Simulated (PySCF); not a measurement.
**Sg¹⁰¹⁺: ionisation energy**

Sg¹⁰¹⁺ [He] 2s2 2p1 [2p1/2^1, M_J = 1/2] → Sg¹⁰²⁺ [He] 2s2, as a difference of total energies. Calculation: PySCF 2.14, in an even-tempered Gaussian basis (15 s from 120 bohr⁻², ratio 2.4; 14 p from 150 bohr⁻², ratio 2.4; 5 d from 480 bohr⁻², ratio 2.6; 4 f from 720 bohr⁻², ratio 2.6); the two-component X2C-1e Hamiltonian. Correlated levels: nothing frozen; the 24 highest virtual spinors dropped. "Screened" scales the spin-orbit matrix elements by Boettger's factors to mimic the two-electron term; Breit and QED terms are absent.

```
                    method  ionisation energy (eV)
           GHF (spin-free)                 39240.9
          GMP2 (spin-free)                 39241.5
 GHF (screened spin-orbit)                 45746.5
GMP2 (screened spin-orbit)                 45742.9
```

Q: How much does correlation contribute at GMP2 (screened spin-orbit)?

A: 45742.9 − (45746.5) = -3.6 eV, measured against GHF (screened spin-orbit).

For this ion Breit and QED terms and the two-electron picture change, all absent here, outweigh the correlation shift from GHF to GMP2.

The spin-free rows lack the spin-orbit shift.

For comparison: 45700 ± 500 eV (theoretical estimate listed by NIST; NIST Atomic Spectra Database, ionization energies).
